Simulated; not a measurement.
Values are calculated unless marked as measured or tabulated.
As I, 33 electrons, occupied as [Ar] 3d10 4s2 4p3 (the NIST ground configuration).

Code: a radial shooting solver on a logarithmic mesh with Libxc functionals. Model: scalar-relativistic Kohn-Sham, revPBE, spin-polarised, spherical densities, finite nucleus; open shells are filled with parallel spins first; Fermi nuclear charge, rms radius 4.0968 fm.

Energy parts (hartree):
| part | energy |
|---|---|
| total | -2261.02135 |
| kinetic | 2304.53962 |
| electron-nucleus | -5450.02939 |
| Hartree | 968.32698 |
| exchange-correlation | -83.85856 |

Orbitals (lengths in bohr, moments of r in powers of bohr):
orbital,occ.,eigenvalue (hartree),<1/r>
1s up,1,-430.6923,33.47
1s down,1,-430.6882,33.47
2s up,1,-54.62593,7.369
2s down,1,-54.62431,7.369
2p up,3,-47.88988,7.220
2p down,3,-47.88631,7.220
3s up,1,-6.98296,2.385
3s down,1,-6.97829,2.385
3p up,3,-4.89993,2.231
3p down,3,-4.89451,2.232
3d up,5,-1.48102,1.904
3d down,5,-1.47189,1.911
4s up,1,-0.55740,0.6738
4s down,1,-0.46854,0.6833
4p up,3,-0.21678,0.5197
4p down,0,-0.12866,0.5015

The highest occupied level is 4p up at -5.899 eV. For comparison, the ionisation energy in NIST's Atomic Spectra Database is 9.789 eV (measured). In exact Kohn-Sham theory the highest level is minus the ionisation energy, but local and semilocal functionals leave it too shallow, through self-interaction and a potential that decays too fast; potentials with the right tail come closer. The spin density at the nucleus is -1.169 e/bohr^3 (1s -0.214, 2s 0.087, 3s 0.081, 4s -1.123). The density falls to 0.001 e/bohr^3 at r = 4.34 bohr. The electron density at the nucleus is 3.602e+04 e/bohr^3 (large components only). Summed over all electrons, <r^2> = 40.62 bohr^2, which gives a Langevin (diamagnetic) susceptibility term of -32.2 x 10^-6 cm^3/mol.

Run on one thread of a shared host, so times are rough (Arm Neoverse N1): 0.26 s of CPU time, 0.26 s wall, 17 iterations on 2437 mesh points.
